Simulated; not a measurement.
System: CaF2, charge 0, singlet. CaF2 (SMILES [F][Ca][F]).
B3LYP-D3(BJ)/def2-TZVP minimum from the program:
```xyz
3

Ca     0.1079     0.1864     0.1914
F     -0.3681     1.2191    -1.4614
F      0.1283    -1.6332     1.0361
```
Charge 0, spin multiplicity 1.

Wanted: atomisation energy (electronic, to ground-state atoms), in kJ/mol. Radicals and triplets start from unrestricted determinants; spin-orbit coupling is neglected. Cores are frozen in correlated methods (noble-gas shells, and filled d and f shells in the p block). No relativity. CBS(X,Y): correlation extrapolated as X^-3, Hartree-Fock from the larger set. A bracket is a step between two methods taken in the basis named. Where a partner has so few electrons that a lower coupled-cluster level is exact, that level stands in. The restricted determinant of Ca ([Ca], singlet) is unstable towards broken spin symmetry in at least one set run.

CCSD(T)/CBS(def2-TZVPP,def2-QZVPP) + [CCSDT(Q) - CCSD(T)]/def2-TZVPP + [CCSDTQ - CCSDT(Q)]/def2-SVP gives 1133.8 kJ/mol.

### Question
What does PBE/def2-TZVPD give here, and how do the other levels compare?

### Answer
PBE gives 1167.2 kJ/mol, 33.4 kJ/mol above it. Differences of the others: r2SCAN/def2-TZVPD 28.1; PBE0/def2-TZVPD -28.9; CCSD(T)/CBS(def2-TZVPP,def2-QZVPP) 0.1 kJ/mol.
